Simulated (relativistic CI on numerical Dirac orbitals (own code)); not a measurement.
Np³⁺: 6s photoemission

Computed with this model: Dirac-Coulomb-Breit CI, separate exchange-only KLI orbitals for each configuration, QED by a radiative potential, valence Slater integrals scaled by 0.9, multiplet model of photoemission in the sudden approximation; configurations [Rn] 5f4 → [Xe] 4f14 5d10 5f4 6s 6p6; 300 K; Lorentzian 2.8 eV and Gaussian 0.6 eV FWHM. Energies are those of the free ion, without screening or charge transfer. The energies are binding energies and can lie tens of eV above those of solids. Without intra-shell correlation the exchange splitting of an s hole comes out too large, often by half or more. S is read from ⟨S²⟩ = S(S + 1).

free ion: ground-state S = 1.89, centroid 81.16 eV. Peaks (eV, height): 80.0 (100), 83.2 (65).

Strongest unbroadened transitions for free ion:

| Energy (eV) | Relative strength |
| --- | --- |
| 79.73 | 100.0 |
| 80.01 | 42.4 |
| 81.88 | 1.1 |
| 82.08 | 0.1 |
| 82.32 | 2.4 |
| 82.67 | 0.6 |
| 82.90 | 15.8 |
| 83.48 | 0.0 |
| 83.54 | 3.9 |
| 83.60 | 58.4 |
| 83.88 | 0.4 |
| 84.03 | 0.1 |
| 84.27 | 0.2 |
| 84.81 | 0.4 |
| 85.06 | 0.8 |
| 85.45 | 0.0 |
| 85.88 | 0.0 |
| 86.18 | 0.0 |
